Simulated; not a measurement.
Ba IV, configuration [Kr] 4d10 5s1 5p5 5d1 (not the ground configuration).

Calculated with a radial shooting solver on a logarithmic mesh with Libxc functionals: Dirac Kohn-Sham, LDA (Slater exchange, Perdew-Zunger correlation), spin-unpolarised, spherical densities, finite nucleus; open shells are shared between the two j in proportion to 2j + 1; Fermi nuclear charge, rms radius 4.8378 fm.

Energy parts (eV):
| part | energy |
|---|---|
| total | -221214.49 |
| kinetic | 236067.85 |
| electron-nucleus | -536598.37 |
| Hartree | 84510.82 |
| exchange-correlation | -5194.79 |

Orbitals (lengths in bohr, moments of r in powers of bohr):
\begin{tabular}{lrrrr}
orbital & occ. & eigenvalue (eV) & <r> & <r^2> \\ \hline
1s1/2 & 2 & -37217.41 & 0.02560 & 0.0008899 \\
2s1/2 & 2 & -5906.968 & 0.1094 & 0.01417 \\
2p1/2 & 2 & -5568.935 & 0.09197 & 0.01042 \\
2p3/2 & 4 & -5187.683 & 0.09796 & 0.01169 \\
3s1/2 & 2 & -1270.206 & 0.2920 & 0.09759 \\
3p1/2 & 2 & -1127.959 & 0.2818 & 0.09230 \\
3p3/2 & 4 & -1054.298 & 0.2937 & 0.1001 \\
3d3/2 & 4 & -803.6403 & 0.2645 & 0.08270 \\
3d5/2 & 6 & -787.9193 & 0.2683 & 0.08492 \\
4s1/2 & 2 & -272.7526 & 0.6737 & 0.5126 \\
4p1/2 & 2 & -220.9877 & 0.6962 & 0.5518 \\
4p3/2 & 4 & -205.4719 & 0.7237 & 0.5958 \\
4d3/2 & 4 & -120.6729 & 0.7919 & 0.7282 \\
4d5/2 & 6 & -118.0259 & 0.8018 & 0.7463 \\
4f5/2 & 0 & -26.1121 & 1.217 & 1.904 \\
4f7/2 & 0 & -25.8881 & 1.227 & 1.934 \\
5s1/2 & 1 & -60.5861 & 1.583 & 2.807 \\
5p1/2 & 1.66667 & -46.2289 & 1.756 & 3.469 \\
5p3/2 & 3.33333 & -43.7683 & 1.824 & 3.743 \\
5d3/2 & 0.4 & -24.1531 & 2.407 & 6.577 \\
5d5/2 & 0.6 & -23.8692 & 2.433 & 6.715 \\
6s1/2 & 0 & -20.7009 & 3.440 & 13.16 \\
6p1/2 & 0 & -16.6018 & 3.896 & 16.92 \\
6p3/2 & 0 & -16.0386 & 4.012 & 17.94 \\
6d3/2 & 0 & -10.3819 & 5.331 & 31.89 \\
6d5/2 & 0 & -10.3067 & 5.370 & 32.36 \\
\end{tabular}

The highest occupied level is 5d5/2 at -23.869 eV. The configuration is held as typed, so some empty levels lie below it. The electron density at the nucleus is 3.213e+05 e/bohr^3.

Time and hardware: the run behind this took 0.17 s (wall time) on one thread (processor not recorded).
